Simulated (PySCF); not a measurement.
All of these have the formula C2H9NO2Si2. Theory: TDDFT CAM-B3LYP/def2-SVPD, vertical, gas phase, core orbitals frozen in the response (PySCF). Geometries: PBE0-D3(BJ)/def2-SVP; one conformer of each isolated species. Triplets are in the Tamm–Dancoff approximation.

A. `CC(=O)N[SiH2]O[SiH3]`
B. `[SiH3]N[SiH]1OCCO1`
C. `CC(=O)O[SiH2]N[SiH3]`

Lowest singlet levels (six at most, fewer where fewer were computed) with oscillator strengths:

1. 212 nm (f 0.001); 186 nm (f 0.005); 163 nm (f 0.041); 159 nm (f 0.050); 157 nm (f 0.006); 155 nm (f 0.005); T1 5.33 eV
2. 217 nm (f 0.001); 172 nm (f 0.074); 171 nm (f 0.001); 169 nm (f 0.004); 168 nm (f 0.082); 163 nm (f 0.009); T1 5.25 eV
3. 182 nm (f 0.010); 165 nm (f 0.016); 161 nm (f 0.033); 157 nm (f 0.014); 156 nm (f 0.018); 154 nm (f 0.033); T1 6.47 eV

Question: Which spectrum belongs to which structure?

Answer: 1 = C, 2 = A, 3 = B.
- A: S1 at 5.72 eV, HOMO→LUMO+2 (88%); Löwdin shares by element: HOMO oxygen 66% or more, carbon 18%, nitrogen 6%; LUMO silicon 49%, oxygen 10% or more, hydrogen 7% or more (atoms not listed hold the other 34%); HOMO -9.24 and LUMO 0.75 eV.
- B: S1 at 6.81 eV, HOMO→LUMO (71%), HOMO-1→LUMO (12%), HOMO→LUMO+1 (9%); Löwdin shares by element: HOMO nitrogen 39%, oxygen 23%, silicon 9% or more (atoms not listed hold the other 29%); LUMO silicon 45%, hydrogen 14% or more, nitrogen 8% (atoms not listed hold the other 34%); HOMO -9.12 and LUMO 0.98 eV.
- C: S1 at 5.84 eV, HOMO-1→LUMO+1 (60%), HOMO→LUMO+1 (30%); Löwdin shares by element: HOMO nitrogen 43%, oxygen 16% or more, silicon 10% or more, hydrogen 6% or more (atoms not listed hold the other 24%); LUMO silicon 44%, hydrogen 13% or more, nitrogen 8% (atoms not listed hold the other 34%); HOMO -9.22 and LUMO 0.77 eV.
A and C have S1 within 0.13 eV of each other; their strongest listed levels stand at 7.37 eV (f 0.082) and 7.81 eV (f 0.050).

Without π bonds the low states are Rydberg-like; a valence basis with one diffuse set may place them up to an eV too high.

Cost: 3 timed runs behind this (TDDFT CAM-B3LYP/def2-SVPD; inputs of 16 atoms) took 4.9 to 10 min of wall time each, on one thread of various AMD EPYC, Arm Neoverse and Intel Xeon processors. The hosts were shared with other jobs.
